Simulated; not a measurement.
A set of 12 reactions (redistribution), with CCSD(T)/CBS values in kJ/mol:

```
                                                                                   reaction      ΔE
   `[NH2][Sc]([NH2])[Cl]` + `O[SiH](O)[SiH3]` → `[NH2][Sc]([NH2])[OH]` + `O[SiH]([SiH3])Cl`    49.8
                      `[SiH3][SiH2][GaH2]` + `P[TeH]` → `[PH2][GaH2]` + `[SiH3][SiH2][TeH]`   -57.2
                    `CO[SiH2][SiH2]O` + `CS[CH2][ZnH]` → `CO[SiH2]SC` + `O[SiH2][CH2][ZnH]`  -164.0
              `[NH2][Al]([F])[Cl]` + `O[SiH](F)[SeH]` → `[F][Al]([Cl])[SeH]` + `N[SiH](O)F`   -32.1
                `[NH2][Hf]([NH2])([F])[Cl]` + `NBCBr` → `[NH2][Hf]([F])([Cl])[Br]` + `NBCN`   -46.7
   `N[SiH2]N[SiH](N)F` + `[AlH2][CH2][InH2]` → `N[SiH](F)[CH2][AlH2]` + `N[SiH2][NH][InH2]`   -17.3
    `CN([SiH2]O)[SiH2]O` + `O[Si](F)(F)[SiH3]` → `O[SiH2][Si](O)(F)F` + `CN([SiH3])[SiH2]O`    29.7
                             `C[Se][AlH][OH]` + `O[AsH2]` → `C[Se][AsH2]` + `[OH][AlH][OH]`   -93.0
  `N=C([SiH3])BO` + `C[O][Al]([OH])[O][SiH3]` → `[OH][Al]([O][SiH3])[O][SiH3]` + `CC(=N)BO`  -202.2
                                  `CB(O)[SeH]` + `BC[SiH2]CC` → `BCB(C)O` + `CC[SiH2][SeH]`    -3.9
`B[SiH2][SiH2]O` + `[SiH3][SiH2][CH2][GaH2]` → `B[SiH2][SiH2][SiH3]` + `O[SiH2][CH2][GaH2]`   -48.5
                                        `O[SiH]1BO1` + `BCB(B)F` → `B[SiH]1BO1` + `BCB(O)F`   -62.2
```

Calculated with an electronic-structure code (gas phase, PBE0-D4/def2-TZVP geometries, no zero-point term in ΔE). CCSD(T)/CBS adds triple-zeta CCSD(T) − MP2 to the extrapolated MP2 energy (def2 sets, frozen cores). This one scheme is used for every species. Functionals use def2-TZVPP. B3LYP here is the variant with VWN-RPA as its local correlation; programs differ in this. def2 core potentials past Kr. For As, Br, Ga, Hf, In, Sc, Se, Te outer-core shells are correlated without core-valence functions, which leaves a few kJ/mol of doubt a bond. Scalar relativity is left out up to krypton. Each species was taken in one conformer, which may not be the lowest. Close contacts that the SMILES don't draw, and that count in the energies: Al···F 2.03 Å in `N[SiH](F)[CH2][AlH2]`; In···N 2.39 Å in `N[SiH2][NH][InH2]`.

**Question.** Give the mean, mean absolute and largest difference (level minus CCSD(T)/CBS, kJ/mol) for: r2SCAN-D4, PBE0-D4, B3LYP-D4, ωB97X-V, ωB97M-V, PBE0, B3LYP, HF/def2-TZVPP, SCS-MP2/def2-TZVPP, CCSD/def2-TZVPP, CCSD(T)/def2-TZVPP, HF/def2-QZVPP, MP2/def2-QZVPP, CCSD/CBS(def2). (Best estimate.)

**Answer.** The program gave:
```csv
level,mean,mean absolute,largest
r2SCAN-D4,0.2,3.0,-13.6
PBE0-D4,1.5,4.4,-11.5
B3LYP-D4,3.5,5.1,16.8
ωB97X-V,1.9,2.7,6.0
ωB97M-V,0.1,2.4,-7.0
PBE0,1.8,5.3,-11.3
B3LYP,4.1,6.4,19.2
HF/def2-TZVPP,2.0,10.9,30.1
SCS-MP2/def2-TZVPP,0.6,2.8,8.6
CCSD/def2-TZVPP,1.2,2.1,10.3
CCSD(T)/def2-TZVPP,1.0,2.2,6.1
HF/def2-QZVPP,2.1,11.4,30.4
MP2/def2-QZVPP,-2.0,3.7,-9.2
CCSD/CBS(def2),0.2,1.8,4.8
```

The largest T1 diagnostic in the set is 0.021, for `B[SiH]1BO1` (customary mark 0.02).

CCSD(T)/CBS is a level of theory with its own doubt, and the functionals carry their triple-zeta basis error, so these figures describe this set and don't rank the functionals.

Wall times of runs on species here (5 to 16 atoms): PBE0-D4/def2-TZVPP single point (48 runs), 0.45 to 12 s each on 2 to 8 threads, plus one NVIDIA H100 GPU for 6 of the runs; r2SCAN-D4/def2-TZVPP single point (48 runs), 0.75 to 15 s each on 2 to 8 threads, plus one NVIDIA H100 GPU for 6 of the runs; B97M-V/def2-TZVPP single point (36 runs), 1.1 to 18 s each on 2 to 8 threads, plus one NVIDIA H100 GPU for 2 of the runs; MP2/def2-QZVPP single point (41 runs), 3.4 to 49 s each on 2 to 8 threads, plus one NVIDIA H100 GPU for 7 of the runs; PBE0-D4/def2-TZVP relaxation (48 runs), 2.6 s to 2 min each on 2 to 8 threads, plus one NVIDIA H100 GPU for 9 of the runs; PBE0-D4/def2-TZVP vibrational analysis (36 runs), 11 s to 4.5 min each on 2 to 8 threads, plus one NVIDIA H100 GPU for 5 of the runs. They ran on various AMD EPYC, Arm Neoverse and Intel Xeon processors (where recorded). Some hosts and some GPUs were shared, and the program was a development build.
